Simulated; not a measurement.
`CC(C)CCS` + tert-butanol → `CC(C)COC(C)(C)C` + CH₃SH  (substitution at a C–C bond)

Program: an electronic-structure code. Geometries: PBE0-D4/def2-TZVP. ΔE: electronic, gas phase. CCSD(T)/CBS adds triple-zeta CCSD(T) − MP2 to the extrapolated MP2 energy (def2 sets, frozen cores). This one scheme is used for every species. Functionals use def2-TZVPP. B3LYP here is the variant with VWN-RPA as its local correlation; programs differ in this. HSE06 is defined as in plane-wave codes. One conformer a species, not always the lowest.

Problem. Is it downhill or uphill in electronic energy at CCSD(T)/CBS, and by how much? (Best estimate.)

Solution. Computed: Uphill: ΔE = +9.8 kcal/mol.

Problem. What do these levels give: LDA (SPW92), HSE06-D4, ωB97X-V, ωB97M-V, revPBE, r2SCAN, B3LYP, r2SCANh, MP2/def2-SVP, MP2/def2-TZVPP, CCSD/def2-TZVPP, HF/CBS(def2)? (Best estimate.)

Solution. The calculation gave: LDA (SPW92) 9.2, HSE06-D4 9.4, ωB97X-V 8.2, ωB97M-V 8.7, revPBE 9.5, r2SCAN 8.9, B3LYP 8.2, r2SCANh 9.1, MP2/def2-SVP 9.6, MP2/def2-TZVPP 10.4, CCSD/def2-TZVPP 9.0, HF/CBS(def2) 7.5 kcal/mol.

Largest T1 diagnostic among the species: 0.010.

Leaving LDA and LC-ωPBE aside and taking each functional with its dispersion term where it has one, the values, not all of them listed here, spread over 2.3 kcal/mol, from CAM-B3LYP-D4 to PBE-QIDH. At CCSD(T), def2-SVP lies −1.7 kcal/mol from the extrapolated value and def2-TZVPP −0.8 kcal/mol.

Wall times of runs on species here (6 to 27 atoms): LC-wPBE/def2-TZVPP single point (4 runs), 0.4 to 11 s each on 2 to 4 threads, plus one NVIDIA H100 GPU for 2 of the runs; CCSD(T)/def2-TZVPP single point (4 runs), 1.4 s to 17 min each on 2 to 4 threads, plus one NVIDIA H100 GPU for 2 of the runs. They ran on various AMD EPYC, Arm Neoverse and Intel Xeon processors. The hosts and some GPUs were shared, so the times are rough. The program was a development build.
